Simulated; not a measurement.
Reaction (substitution at a C–O bond): `BCOC(F)F` + `OC(F)F` → `FC(F)OC(F)F` + `BCO`

Program: an electronic-structure code. Geometries: PBE0-D4/def2-TZVP. ΔE: electronic, gas phase. CCSD(T)/CBS adds triple-zeta CCSD(T) − MP2 to the extrapolated MP2 energy (def2 sets, frozen cores). Functionals use def2-TZVPP. HSE06 is defined as in plane-wave codes. One conformer a species, not always the lowest. Close contacts that the SMILES don't draw, and that count in the energies: O···B 1.68 Å in `BCO`.

```csv
level,ΔE (kJ/mol)
B97M-V,35.1
HSE06-D4,32.7
r2SCANh,33.5
MP2/def2-TZVPP,29.9
```

(1) What does CCSD(T)/CBS give? (Estimate.)

Largest T1 diagnostic among the species: 0.012.

Results:

(1) The program gave: +35.9 kJ/mol. The listed levels differ from it by -0.8, -3.2, -2.4, -6.0 kJ/mol.

From r2SCAN to r2SCAN0 (25 % exact exchange), in def2-TZVPP and without D4, ΔE moves by +3.6 kJ/mol. Leaving LDA and LC-ωPBE aside and taking each functional with its dispersion term where it has one, the values, not all of them listed here, spread over 21.5 kJ/mol, from PBE-D4 to BHLYP-D4. LDA lies −8.4 kJ/mol from PBE without D4.

CCSD(T)/CBS has its own doubt, a few kJ/mol and more with outer-core shells, so smaller differences from it don't rank the levels.

Wall times of runs on species here (6 to 11 atoms): HSE06-D4/def2-TZVPP single point, 1.6 s on 2 threads; CCSD(T)/def2-TZVPP single point (4 runs), 18 s to 5.4 min each on 2 to 4 threads. They ran on Arm Neoverse V1 or Arm Neoverse V2 (where recorded). Some hosts were shared, so the times are rough. The program was a development build.
